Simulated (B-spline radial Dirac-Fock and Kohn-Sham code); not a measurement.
## Conversion-electron coefficients: Lr, 189 keV

Z = 103 (lawrencium), transition energy 189 keV. Method: a Dirac-Hartree-Slater potential of the neutral atom with a Latter tail (no hole, which puts coefficients of high multipoles low close above an edge), finite nucleus with surface currents. Computed with an atomic code on a B-spline grid. Subshells that would emit electrons below 1 keV are left out.

Input file task.json (cfg lists n, l and occupation; rrms is the nuclear radius in fm):

```json
{"items": [{
  "Z": 103,
  "q": 0,
  "cfg": [[1, 0, 2], [2, 0, 2], [2, 1, 6], [3, 0, 2], [3, 1, 6], [3, 2, 10], [4, 0, 2], [4, 1, 6], [4, 2, 10], [4, 3, 14], [5, 0, 2], [5, 1, 6], [5, 2, 10], [5, 3, 14], [6, 0, 2], [6, 1, 6], [7, 0, 2], [7, 1, 1]],
  "A": 266,
  "rrms": 5.9465,
  "do": "conversion",
  "gamma": [189.0],
  "edges": {"K": 153808.16, "L1": 30147.15, "L2": 29286.11, "L3": 22394.45, "M1": 7905.03, "M2": 7489.6, "M3": 5851.07, "M4": 5188.44, "M5": 4880.1, "N1": 2155.62, "N2": 1957.05, "N3": 1503.98, "N4": 1188.46, "N5": 1109.03, "N6": 691.93, "N7": 669.27, "O1": 511.31, "O2": 426.61, "O3": 305.47, "O4": 180.62, "O5": 162.74, "P1": 78.62}
}]}
```

Launch: `python xray2_run.py task.json out`

| subshell | electron energy (keV) | E2 | E3 | E5 | M2 | M4 |
| --- | --- | --- | --- | --- | --- | --- |
| K | 35.19 | 0.122 | 0.146 | 0.152 | 20.5 | 22.4 |
| L1 | 158.85 | 0.121 | 1.32 | 59.8 | 8.67 | 176 |
| L2 | 159.71 | 0.971 | 13.8 | 782 | 1.33 | 42.1 |
| L3 | 166.61 | 0.381 | 4.05 | 196 | 1.31 | 386 |
| M1 | 181.09 | 0.0372 | 0.460 | 26.2 | 2.36 | 64.2 |
| M2 | 181.51 | 0.273 | 4.24 | 294 | 0.403 | 15.5 |
| M3 | 183.15 | 0.115 | 1.27 | 66.6 | 0.406 | 143 |
| M4 | 183.81 | 0.00202 | 0.0474 | 61.9 | 0.00818 | 3.65 |
| M5 | 184.12 | 0.000741 | 0.0602 | 32.1 | 0.000332 | 6.50 |
| total |  | 2.19 | 27.8 | 1720 | 36.3 | 955 |

Q: For a pure M2 transition, what fraction of decays emits a photon?

A: 1/(1 + α) = 0.0268 with the total α = 36.3; the total includes the outer subshells that are not listed.
